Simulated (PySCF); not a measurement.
## Predicted spectroscopic data

Calculated, not measured (PySCF 2.14.0 with density-fitted response routines): GIAO PBE0/pcSseg-1 shieldings, coordinates at the GFN2-xTB level. A single conformation, no solvent, rapidly exchanging positions averaged, non-relativistic.

Shifts are taken against calculated references (same method and geometry level): ¹H (31.72 ppm), ¹³C (186.93 ppm) vs TMS. Where no couplings were computed, multiplicities follow the n + 1 count of equivalent neighbours, and m marks all less simple cases (inequivalent or close neighbours, rings, F or P nearby). Shifts are as computed. Against solution values, carbons near 30 ppm lie about +3 ppm off and those near 130 ppm about +5 ppm. Of 1309 compounds with measured shifts, 239 miss one by over three times the rms of a fit or turn the order of signals round; such compounds aren't used in these exercises.

**1.** SMILES C=N[C@H]1[SiH2][C@@H](C#N)[SiH2]1, C4H8N2Si2. ¹H NMR (400 MHz, computed): δ 7.38 (d, 1H), 6.78 (d, 1H), 5.11 (m, 2H), 5.07 (m, 2H), 4.07 (m, 1H), 1.78 (m, 1H). ¹³C{¹H} NMR (computed): δ 149.0 (CH2), 123.6 (C), 58.6 (CH), -5.3 (CH).

**2.** `CC(=O)[SiH2]N([SiH3])[SiH3]`, C2H11NOSi3. ¹H NMR (400 MHz, computed): δ 5.03 (s, 2H), 4.92 (s, 6H), 2.54 (s, 3H). ¹³C{¹H} NMR (computed): δ 248.2 (C), 38.0 (CH3).

**3.** `C[Si](C#N)(C#N)C[SiH3]`, C4H8N2Si2. ¹H NMR (400 MHz, computed): δ 4.08 (t, 3H), 0.65 (s, 3H), 0.35 (q, 2H). ¹³C{¹H} NMR (computed): δ 123.4, -1.0, -5.7.

Time and hardware: 3 timed runs behind this (PBE0/pcSseg-1 NMR shielding; inputs of 16 to 18 atoms) needed 60 to 70 s of wall time each, on one thread of Arm Neoverse N1 or Arm Neoverse V1. The hosts were shared with other jobs, which can slow a run.
